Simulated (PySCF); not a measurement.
The second ionisation energy along the halogens

Calculated with PySCF 2.14 from differences of total energies of unrestricted determinants, without spin-orbit coupling. Values in eV. The last column holds reference values (NIST; (s) semi-empirical, (t) theoretical, else measured). Unmarked ones compare directly (S terms, centres of terms, or small fine structure); those marked * lie between the lowest fine-structure levels and include a spin-orbit shift.

```tsv
element	configurations	UHF	MP2 (valence)	SCS-MP2 (valence)	LDA	PBE0	r2SCAN	reference
F (aug-cc-pVTZ-DK, spin-free X2C)	[He] 2s2 2p4 → [He] 2s2 2p3	33.378	34.607	34.710	35.247	35.240	35.099	34.950
Cl (aug-cc-pVTZ-DK, spin-free X2C)	[Ne] 3s2 3p4 → [Ne] 3s2 3p3	22.573	23.357	23.441	23.948	23.826	23.795	23.771
Br (aug-cc-pVTZ-DK, spin-free X2C)	[Ar] 3d10 4s2 4p4 → [Ar] 3d10 4s2 4p3	20.239	20.939	21.009	21.643	21.381	21.437	21.409
I (aug-cc-pVTZ-DK3, spin-free X2C)	[Kr] 4d10 5s2 5p4 → [Kr] 4d10 5s2 5p3	17.661	18.287	18.350	19.030	18.733	18.731	18.750
At (aug-cc-pVTZ-DK3, spin-free X2C)	[Xe] 4f14 5d10 6s2 6p4 → [Xe] 4f14 5d10 6s2 6p3	16.646	17.266	17.327	18.071	17.726	17.661	17.88 ± 0.02 (s) *
```

```csv
method,elements,mean error (eV),mean absolute error (eV),largest error (eV)
UHF,4,-1.257,1.257,-1.572
MP2 (valence),4,-0.422,0.422,-0.469
SCS-MP2 (valence),4,-0.342,0.342,-0.400
LDA,4,0.247,0.247,0.297
PBE0,4,0.075,0.097,0.291
r2SCAN,4,0.046,0.055,0.149
```

For At a determinant mixes LS terms or the coupling is close to jj, so these rows are model values.

Errors include the incompleteness of the basis and the frozen core.

"Valence" correlates the outer s and p shells and, in groups 3 to 12 and the f block, the outer d or f shell, open or full, or the next shell where the ion has no valence electron left; the wider scheme adds the next inner shell.
